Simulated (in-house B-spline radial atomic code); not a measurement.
# Binding energies in Cf⁸⁵⁺

NIST's tabulated ground configuration is [Ne] 3s2 3p1; each binding energy is the energy of the ion with one electron taken from that subshell, relaxed, less that of the parent. All numbers are computed (Dirac-Hartree-Fock, average of configuration; Fermi nucleus of rms radius 5.84348 fm) with an all-electron radial atomic-structure program (B-spline basis), not measured. Energies include first-order Breit, QED and recoil terms.

```
subshell  X-ray name  binding energy (eV)   -ε (eV)  relaxation (eV)
      1s           K               143836  144775.3             35.1
      2s          L1              34424.9   34560.4              5.5
      3s          M1              13908.5   13943.2              0.5
      3p        M2,3              12683.8   12706.4              0.4
```

Relaxation = -ε minus the binding energy without Breit, QED and recoil terms.

Q: What does it cost to remove two 1s electrons?

A: 290120 eV, which is 2450 eV more than the two single binding energies together.

Q: What does it cost to remove both a 2s and a 3p electron?

A: 47359 eV, which is 250.7 eV more than the two single binding energies together.

Run times: 11 timed runs behind this took 0.17 to 0.45 s of wall time each (median 0.23 s), on one thread (processor not recorded).
